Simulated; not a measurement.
Final energies of TeF4 in kcal/mol relative to the state "singlet", each level at its own relaxed geometry (unnamed code in def2-TZVP with def2 ECPs; open shells unrestricted; singlets unrestricted at PBE, unrestricted at r2SCAN, unrestricted at B3LYP (VWN5), unrestricted at PBE0). Multiplicity 5 is not shown (unconverged, doubtful, dissociated or too high). A few starts can't show that the lowest structure is among them.

The multiplicity alone is fixed; the levels may sit in different spatial states of the open shells.

The structure taken as zero, at PBE0/def2-TZVP with def2 ECPs:

```xyz
5

Te    -0.0005     0.0050     0.5817
F      0.8251     1.1500    -0.6059
F      1.5387    -1.0958     0.3169
F     -0.8240    -1.1603    -0.5876
F     -1.5393     1.1011     0.2950
```
Charge 0, spin multiplicity 1.

| state | ends at PBE0 as | PBE | r2SCAN | B3LYP (VWN5) | PBE0 |
|---|---|---|---|---|---|
| triplet | bonds of the start, square planar (D4h) | 61.5 | 62.8 | 65.9 | … |
| singlet | bonds of the start, four-coordinate with largest angles of 163° and 101° (C2v) | 0.0 | 0.0 | 0.0 | 0.0 |

Estimate the withheld PBE0 energies.


- triplet, PBE0: 65.7

Spin–orbit coupling is left out, which matters for heavy atoms.
